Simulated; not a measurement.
Exchange energies: the exact (Fock) value of the Kohn-Sham orbitals and density-functional approximations, in hartree. Species: Hf4+ [Xe] 4f14; Xe [Xe]; Ca [Ar] 4s2; Ac+ [Rn] 7s2. Method: non-relativistic Kohn-Sham, PBE, spin-polarised, spherical densities, point nucleus; computed with a radial shooting solver on a logarithmic mesh with Libxc functionals. Every spin shell is full or empty, so the densities are truly spherical. Functionals are evaluated on that one density, not self-consistently.

| functional | Hf4+ | Xe | Ca | Ac+ |
|---|---|---|---|---|
| exact | -288.282 | -179.029 | -35.1892 | -408.185 |
| LDA | -277.21 | -170.57 | -32.598 | -393.21 |
| B88 | -289.00 | -179.04 | -35.196 | -408.28 |
| PBEsol | -283.35 | -175.04 | -34.044 | -400.99 |
| revPBE | -288.06 | -178.47 | -35.138 | -406.97 |
| PW86 | -287.81 | -178.59 | -35.347 | -406.32 |
| WC | -286.89 | -177.51 | -34.690 | -405.61 |
| AM05 | -277.86 | -171.11 | -32.889 | -393.93 |
| SOGGA | -283.33 | -175.02 | -34.033 | -400.97 |
| B86b | -288.82 | -178.97 | -35.227 | -408.01 |
| EV93 | -287.44 | -178.35 | -35.506 | -405.81 |
| SCAN | -288.89 | -179.28 | -35.285 | -408.18 |

Cost: 4 timed runs behind this took 0.14 to 0.3 s of wall time each, on one thread (processor not recorded).
